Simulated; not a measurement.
Calculated with an electronic-structure code (gas phase, PBE0-D4/def2-TZVP geometries, no zero-point term in ΔE). CCSD(T)/CBS adds triple-zeta CCSD(T) − MP2 to the extrapolated MP2 energy (def2 sets, frozen cores). This one scheme is used for every species. Functionals use def2-TZVPP. B3LYP here is the variant with VWN-RPA as its local correlation; programs differ in this. For Ga outer-core shells are correlated without core-valence functions, which leaves a few kJ/mol of doubt a bond. Scalar relativity is left out up to krypton. One conformer a species, not always the lowest.

Reaction (hydrogenolysis of a Ga–C bond): `[SiH3][CH2][GaH][SH]` + H₂ → `[SH][GaH2]` + `C[SiH3]`

Problem. Is it downhill or uphill in electronic energy at CCSD(T)/CBS, and by how much? (Best estimate.)

Solution. Computed: Downhill: ΔE = -10.4 kJ/mol.

Problem. What do these levels give: PBE-D4, r2SCAN-D4, PBE0-D4, B3LYP-D4, ωB97X-V, B2PLYP, PBE0, HF/def2-TZVPP, MP2/def2-TZVPP, SCS-MP2/def2-TZVPP, SCS-MP2/def2-QZVPP, HF/CBS(def2)? (Best estimate.)

Solution. Computed: PBE-D4 -15.4, r2SCAN-D4 -17.5, PBE0-D4 -18.5, B3LYP-D4 -19.6, ωB97X-V -22.2, B2PLYP -24.7, PBE0 -27.0, HF/def2-TZVPP -48.1, MP2/def2-TZVPP -6.0, SCS-MP2/def2-TZVPP -14.7, SCS-MP2/def2-QZVPP -13.1, HF/CBS(def2) -49.2 kJ/mol.

Largest T1 diagnostic among the species: 0.013.

The D4 term adds +15.0 kJ/mol with B3LYP and +8.5 kJ/mol with PBE0; it sums over pairs of atoms, weighted by their polarisabilities, and B3LYP, whose exchange is more repulsive, gets the larger term. In def2-TZVPP, CCSD(T) changes the Hartree–Fock value by +33.5 kJ/mol (the triples alone add +6.1 kJ/mol) and MP2 changes it by +42.1 kJ/mol.

Wall times of runs on species here (2 to 11 atoms): CCSD(T)/def2-QZVPP single point, 0.15 s on 2 threads; B3LYP-D4/def2-TZVPP single point (4 runs), 0.1 to 5.5 s each on 2 to 4 threads; PBE0-D4/def2-TZVP relaxation (4 runs), 0.15 to 29 s each on 2 to 4 threads; PBE0-D4/def2-TZVP vibrational analysis (3 runs), 0.15 to 30 s each on 2 to 4 threads. The processor was Arm Neoverse V2 (where recorded). Some hosts were shared, so the times are rough. The program was a development build.
